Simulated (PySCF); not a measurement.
## Polarisability and C₆ of Es⁹⁴⁺ (einsteinium, charge +94)

[He] 2s2 2p1, 2P determinant. Computed with PySCF 2.14 in an uncontracted even-tempered set (18 s from 87 bohr⁻², ratio 2.2; 13 p from 110 bohr⁻², ratio 2.2; 5 d from 410 bohr⁻², ratio 2.4; 5 f from 620 bohr⁻², ratio 2.4; 4 g from 930 bohr⁻², ratio 2.4), with the spin-free X2C one-electron Hamiltonian (Gaussian nucleus). Coupled (time-dependent) response in atomic units; α is the mean over directions.

| method | mean α (bohr³) | α xx, yy, zz | C₆ (like pair) | S(−4) |
| --- | --- | --- | --- | --- |
| UHF | 1.502e-05 | 1.728e-05, 1.048e-05, 1.728e-05 | 3.821e-08 | 4.067e-10 |
| PBE0 | 1.497e-05 | 1.723e-05, 1.045e-05, 1.723e-05 | 3.806e-08 | 4.044e-10 |

S(−4) is the Cauchy moment in α(ω) = α(0) + S(−4) ω² + …

Spin-orbit coupling is absent.

α(iu) at UHF:

| u (hartree) | α(iu) (bohr³) |
| --- | --- |
| 0 | 1.502e-05 |
| 20.0 | 1.486e-05 |
| 40.0 | 1.440e-05 |
| 80.0 | 1.285e-05 |
| 120 | 1.098e-05 |
| 160 | 9.224e-06 |
| 200 | 7.764e-06 |
| 300 | 5.325e-06 |
| 400 | 3.975e-06 |
| 600 | 2.609e-06 |
| 1000 | 1.469e-06 |

A single London oscillator, α(iu) = α/(1 + u²/ω²), gives C₆ = (3/4) ω α². Matching the computed C₆ needs ω = 4 × 3.821e-08 / (3 × 1.502e-05²) = 226 hartree.

For an ion, C₆ is the dispersion term alone; charge-induced terms of lower order in 1/R come first.

The components differ because the open shell of this determinant is not spherical; for a pure term their mean is the scalar polarisability.

Spin-orbit coupling, absent here, splits the open shell strongly.
